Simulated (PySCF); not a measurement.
Spinor energies of Cm⁸²⁺ (curium, charge +82)

Start: [Ne] 3s2 3p2; 3p1/2 filled at m_j = -1/2, +1/2. Calculated with PySCF 2.14 in an uncontracted even-tempered set (17 s from 35 bohr⁻², ratio 2.4; 15 p from 45 bohr⁻², ratio 2.4; 4 d from 150 bohr⁻², ratio 2.6; 4 f from 220 bohr⁻², ratio 2.6): generalised Hartree-Fock with the X2C-1e Hamiltonian and a Gaussian nucleus; one run each with spin-orbit coupling (SO) switched off, then screened by Boettger's factors.

```
spinor shell  electrons  ε, spin-free (eV)  ε, screened SO (eV)  weight of nominal j (screened SO)  rms radius, screened SO (bohr)
       1s1/2          2          -137216.6            -137078.1                              1.000                          0.0143
       2s1/2          2           -32467.7             -32413.5                              1.000                          0.0573
       2p1/2          2           -28049.1             -31646.1                              1.000                          0.0477
       2p3/2          4           -28049.1             -26779.5                              1.000                          0.0574
       3s1/2          2           -13042.7             -13023.0                              1.000                           0.139
       3p1/2          2           -11816.5             -12761.3                              1.000                           0.130
```

| quantity | spin-free | screened SO |
| --- | --- | --- |
| E (hartree) | -21850.61533 | -22009.67353 |
| M_J | 0 | 0 |
| ⟨J²⟩ | 2.000 | 0.000 |
| ⟨L²⟩ | 2.000 | 1.390 |
| ⟨S²⟩ | 2.000 | 1.390 |

Breit and QED terms are absent; they matter most for the inner s and p1/2 levels.

Densities and radii are taken from the X2C orbitals without a picture-change correction, which distorts them close to the nucleus.

Without spin-orbit coupling the j labels of p, d and f shells carry no meaning; the spin-free column gives the mean over the occupied spinors of each nl shell.

Of two timed runs behind this, the shorter needed 2.8 s of wall time and the longer 4.9 s, on one thread of AMD EPYC 9R45. The hosts were shared, so the times are rough. Work shared with other runs, such as the integrals, isn't counted.
